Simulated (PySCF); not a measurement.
## A survey of ¹⁹F NMR shifts

Computed data (PySCF): coordinates at the GFN2-xTB level, shieldings: GIAO PBE0/pcSseg-1. Equivalent nuclei averaged, gas phase, single conformer, no relativistic terms.

Shieldings were converted by a linear fit to measured shifts: ¹⁹F: δ = 146.13 − 0.903σ +14.6 on sp3 carbon (rms 6.0 ppm, 223 shifts, 7.0 ppm with the 5 outliers that the fit left out vs CFCl3, solution or neat liquid). Occasional misses reach two or three times the rms, and more in compound classes unlike the fitted ones.

Task: Give the ¹⁹F shifts of `CC(C)(CF)C(F)F`, `FCC(=C=S)[SiH2]C(F)F`, `C=C[C@@H]1CC[C@@H](C(=O)F)C1`.

Result: 
| compound | environment | δ (ppm) |
| --- | --- | --- |
| [CH3:1][C:2]([CH3:3])([CH2:4][F:5])[CH:6]([F:7])[F:8] | F7/8: fluorine of a CF2 group (×2) | -136.9 |
| [CH3:1][C:2]([CH3:3])([CH2:4][F:5])[CH:6]([F:7])[F:8] | F5: fluorine on an sp3 carbon | -229.3 |
| [F:1][CH2:2][C:3](=[C:4]=[S:5])[SiH2:6][CH:7]([F:8])[F:9] | F8/9: fluorine of a CF2 group (×2) | -131.6 |
| [F:1][CH2:2][C:3](=[C:4]=[S:5])[SiH2:6][CH:7]([F:8])[F:9] | F1: fluorine on an sp3 carbon | -208.3 |
| C=C[C@@H]1CC[C@@H](C(=O)F)C1 | fluorine bonded to C | 30.6 |

Task: Order these by ¹⁹F shift, lowest first.
A. FC(F)CS
B. C=C[C@@H]1[C@@H](C(=O)F)C[C@@H]1C
C. C=C[C@@H]1C[C@]1(CC)C(=O)F

Result: A (-122.8 ppm, fluorine of a CF2 group), C (27.1 ppm, fluorine bonded to C), B (40.3 ppm, fluorine bonded to C).

Run times: 6 timed runs behind this (PBE0/pcSseg-1 NMR shielding; inputs of 9 to 21 atoms) needed 7.9 to 96 s of wall time each (median 63 s), on one thread of various AMD EPYC, Arm Neoverse and Intel Xeon processors (where recorded). Some hosts were shared with other jobs.
